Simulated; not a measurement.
Two members of one family (Same ligands, another metal), computed with an electronic-structure code in the gas phase; def2 core potentials for Au, no spin–orbit coupling. The two geometries come from different levels. A negative affinity means that the extra electron isn't bound at that geometry and level; within about 0.2 eV of zero the sign isn't settled. Binding counts from free atoms in the multiplicity of their measured ground term, without zero-point energy. Names give formal oxidation states. A dash marks a value that wasn't run or was left out as unsound. The structures are stationary points that may keep the symmetry of their start. Remarks come from the PBE and PBE0 runs and from stability tests at other levels; not every state was tested. A HOMO above zero means that the electron is unbound at that level and held by the basis, or that self-interaction error raises the level; the energy of removing that electron tells which.

First: Au(NCMe)Cl (singlet, charge 0, PBE0-D4/def2-SVP geometry).

Cartesian coordinates in Å:
```
Au 1.533 1.067 -2.073
N 0.453 0.302 -0.598
C -0.186 -0.137 0.258
C -0.983 -0.686 1.331
H -2.047 -0.671 1.053
H -0.844 -0.090 2.245
H -0.680 -1.724 1.530
Cl 2.755 1.939 -3.748
```

```json
{"level": "r2SCAN-D4/def2-TZVPD", "HOMO (eV)": "-6.06", "LUMO (eV)": "-1.71", "gap (eV)": "4.35", "vertical EA (eV)": "-0.27", "binding per atom (eV)": "3.95"}
{"level": "PBE0-D4/def2-SVP", "HOMO (eV)": "-6.80", "LUMO (eV)": "-0.85", "gap (eV)": "5.96", "vertical EA (eV)": "–", "binding per atom (eV)": "3.96"}
{"level": "PBE0-D4/def2-TZVP", "HOMO (eV)": "-6.97", "LUMO (eV)": "-0.95", "gap (eV)": "6.02", "vertical EA (eV)": "–", "binding per atom (eV)": "3.94"}
{"level": "PBE0-D4/def2-TZVPD", "HOMO (eV)": "-7.02", "LUMO (eV)": "-0.99", "gap (eV)": "6.03", "vertical EA (eV)": "-0.24", "binding per atom (eV)": "3.95"}
{"level": "HSE06-D4/def2-TZVP", "HOMO (eV)": "-6.58", "LUMO (eV)": "-1.32", "gap (eV)": "5.26", "vertical EA (eV)": "–", "binding per atom (eV)": "3.95"}
```

Metal–donor distances: 1 × N 1.98 Å, 1 × Cl 2.25 Å. Remarks: HOMO above zero (-1 doublet).

Second: Cu(NCMe)Cl (singlet, charge 0, B3LYP-D4/def2-SVP geometry).

```tsv
atom	x (Å)	y (Å)	z (Å)
Cu1	-2.609	-0.383	0.658
N2	-0.830	-0.122	0.211
C3	0.281	0.041	-0.070
C4	1.676	0.246	-0.422
H5	1.850	1.305	-0.669
H6	1.939	-0.371	-1.294
H7	2.323	-0.034	0.423
Cl8	-4.630	-0.682	1.162
```

Task: What does the change do? Estimate second minus first.

Result: 
```tsv
level	Δ HOMO (eV)	Δ LUMO (eV)	Δ gap (eV)	Δ vertical EA (eV)	Δ binding per atom (eV)
r2SCAN-D4/def2-TZVPD	0.48	-0.07	-0.55	0.02	0.10
PBE0-D4/def2-SVP	0.66	0.07	-0.60	–	0.13
PBE0-D4/def2-TZVP	0.39	-0.02	-0.41	–	0.08
PBE0-D4/def2-TZVPD	0.32	-0.08	-0.40	0.03	0.08
HSE06-D4/def2-TZVP	0.40	-0.03	-0.42	–	0.08
```

Metal–donor distances: 1 × N 1.85 Å, 1 × Cl 2.10 Å. Remarks: HOMO above zero (-1 doublet).

Run times: 20 timed runs behind this (inputs of 8 atoms) needed 1.1 to 55 s of wall time each (median 6.1 s), on 4 threads of Arm Neoverse V2. For example: PBE0-D4/def2-SVP single point (2 runs), 1.1 s each; PBE0-D4/def2-SVP relaxation, 7.5 s; B3LYP-D4/def2-SVP relaxation, 11 s; PBE0-D4/def2-TZVPD single point (4 runs), 2.5 to 24 s each; r2SCAN-D4/def2-TZVPD single point (4 runs), 3.9 to 45 s each; PBE0-D4/def2-TZVP single point (6 runs), 1.8 to 55 s each. Launch command: `dft run in.yaml --threads 4 --pin off --events-out ev --progress --plain --max-ram 3916MiB`. Each time covers all that its run computed. The hosts were shared with other jobs. The program was a development build.
